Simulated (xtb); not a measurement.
xtb input (GFN1-xTB):

```bash
xtb mol.xyz --gfn 1 --opt tight --chrg 0 --uhf 1
```
mol.xyz:
```
2

Mg    -0.00000000    -0.00000000    -1.77413315
Br     0.00000000     0.00000000     0.60827422
```

Output:

```
           -------------------------------------------------
          |                Calculation Setup                |
           -------------------------------------------------

           -------------------------------------------------
          |                 G F N 1 - x T B                 |
           -------------------------------------------------

        Reference                      10.1021/acs.jctc.7b00118
      * Hamiltonian:
        H0-scaling (s, p, d)           1.850000    2.250000    2.000000
        zeta-weighting                 0.000000
      * Dispersion:
        s8                             2.400000
        a1                             0.630000
        a2                             5.000000
        s9                             0.000000
      * Repulsion:
        kExp                           1.500000
        rExp                           1.000000
      * Coulomb:
        alpha                          2.000000
        third order                    atomic
        anisotropic                    false
      * Halogen bond correction:
        rad-scale                      1.300000
        damping                        0.440000

          ...................................................
          :                      SETUP                      :
          :.................................................:
          :  # basis functions                  14          :
          :  # atomic orbitals                  13          :
          :  # shells                            5          :
          :  # electrons                         9          :
          :  # halogen bonds                     0          :
          :  max. iterations                   250          :
          :  Hamiltonian                  GFN1-xTB          :
          :  restarted?                      false          :
          :  GBSA solvation                  false          :
          :  PC potential                    false          :
          :  electronic temp.          300.0000000     K    :
          :  accuracy                    1.0000000          :
          :  -> integral cutoff          0.2500000E+02      :
          :  -> integral neglect         0.1000000E-07      :
          :  -> SCF convergence          0.1000000E-05 Eh   :
          :  -> wf. convergence          0.2000000E-04 e    :
          :  Broyden damping             0.4000000          :
          :  net charge                          0          :
          :  unpaired electrons                  1          :
          ...................................................

 iter      E             dE          RMSdq      gap      omega  full diag
   1     -1.7157773 -0.171578E+01  0.480E+01    2.23       0.0  T
   2     -2.4786822 -0.762905E+00  0.257E+01    0.00       1.0  T
   3     -3.0404013 -0.561719E+00  0.175E+01    0.24       1.0  T
   4     -1.8299939  0.121041E+01  0.482E+01    2.40       1.0  T
   5     -3.2119776 -0.138198E+01  0.183E+01    0.34       1.0  T
   6     -4.1816504 -0.969673E+00  0.150E+01    1.79       1.0  T
   7     -3.6560066  0.525644E+00  0.161E+01    0.70       1.0  T
[...]
         8                         -0.0433555              -1.1798
         9                         -0.0433555              -1.1798
        10                         -0.0343410              -0.9345
       ...                                ...                  ...
        13                          0.1214029               3.3035
      -------------------------------------------------------------
                  HL-Gap            0.2285182 Eh            6.2183 eV
             Fermi-level           -0.3025248 Eh           -8.2321 eV

 SCC (total)                   0 d,  0 h,  0 min,  0.000 sec
 SCC setup                      ...        0 min,  0.000 sec (  4.109%)
 Dispersion                     ...        0 min,  0.000 sec (  0.842%)
 classical contributions        ...        0 min,  0.000 sec (  0.377%)
 integral evaluation            ...        0 min,  0.000 sec ( 45.169%)
 iterations                     ...        0 min,  0.000 sec ( 13.411%)
 molecular gradient             ...        0 min,  0.000 sec ( 30.028%)
 printout                       ...        0 min,  0.000 sec (  4.897%)

         :::::::::::::::::::::::::::::::::::::::::::::::::::::
         ::                     SUMMARY                     ::
         :::::::::::::::::::::::::::::::::::::::::::::::::::::
         :: total energy              -4.613410643536 Eh    ::
         :: gradient norm              0.000000471331 Eh/a0 ::
         :: HOMO-LUMO gap              6.218296268632 eV    ::
         ::.................................................::
         :: SCC energy                -4.617608026483 Eh    ::
         :: -> electrostatic           0.008779902892 Eh    ::
         :: repulsion energy           0.004681878419 Eh    ::
         :: dispersion energy         -0.000484495472 Eh    ::
         :: halogen bond corr.         0.000000000000 Eh    ::
         :: add. restraining           0.000000000000 Eh    ::
         :: total charge               0.000000000001 e     ::
         :::::::::::::::::::::::::::::::::::::::::::::::::::::

           -------------------------------------------------
          |                Property Printout                |
           -------------------------------------------------

    * Orbital Energies and Occupations

         #    Occupation            Energy/Eh            Energy/eV
      -------------------------------------------------------------
         1        2.0000           -0.6573081             -17.8863
         2        2.0000           -0.4272104             -11.6250
         3        2.0000           -0.3997710             -10.8783
         4        2.0000           -0.3997710             -10.8783
         5        1.0000           -0.3464932              -9.4286 (HOMO)
         6                         -0.1179750              -3.2103 (LUMO)
         7                         -0.1179750              -3.2103
         8                         -0.0433555              -1.1798
         9                         -0.0433555              -1.1798
        10                         -0.0343410              -0.9345
        11                         -0.0121528              -0.3307
        12                         -0.0121528              -0.3307
        13                          0.1214029               3.3035
      -------------------------------------------------------------
                  HL-Gap            0.2285182 Eh            6.2183 eV
             Fermi-level           -0.3025248 Eh           -8.2321 eV

  Mulliken/CM5 charges         n(s)   n(p)   n(d)
     1Mg    0.18298  0.22242   1.428  0.389  0.000
     2Br   -0.18298 -0.22242   1.898  5.288 -0.002

Wiberg/Mayer (AO) data.
largest (>0.10) Wiberg bond orders for each atom

 ---------------------------------------------------------------------------
     #   Z sym  total        # sym  WBO       # sym  WBO       # sym  WBO
 ---------------------------------------------------------------------------
     1  12 Mg   1.164 --     2 Br   1.164
     2  35 Br   1.164 --     1 Mg   1.164
 ---------------------------------------------------------------------------

Topologies differ in total number of bonds
Writing topology from bond orders to xtbtopo.mol

 dipole moment from electron density (au)
     X       Y       Z
   0.0000  -0.0000  -1.3049  total (Debye):    3.317

           -------------------------------------------------
          |                Geometry Summary                 |
           -------------------------------------------------

      molecular mass/u    :      104.2085794
   center of mass at/Å    :        0.0000000       0.0000000       0.0777401
  moments of inertia/u·Å² :        0.0000000E+00   0.1143060E+03   0.1143060E+03
rotational constants/cm⁻¹ :             Infinity   0.1474782E+00   0.1474782E+00

 * 1 selected distances

     #   Z          #   Z                                           value/Å
     0   0          0   0                                         0.0000000 (max)

 * 0 distinct bonds (by element types)

   Z      Z             #   av. dist./Å        max./Å        min./Å

optimized geometry written to: xtbopt.xyz

           -------------------------------------------------
          | TOTAL ENERGY               -4.613410643536 Eh   |
          | GRADIENT NORM               0.000000471331 Eh/α |
          | HOMO-LUMO GAP               6.218296268632 eV   |
Note: The following floating-point exceptions are signalling: IEEE_DIVIDE_BY_ZERO IEEE_DENORMAL
normal termination of xtb
           -------------------------------------------------

------------------------------------------------------------------------
------------------------------------------------------------------------
 total:
 SCF:
 ANC optimizer:
```
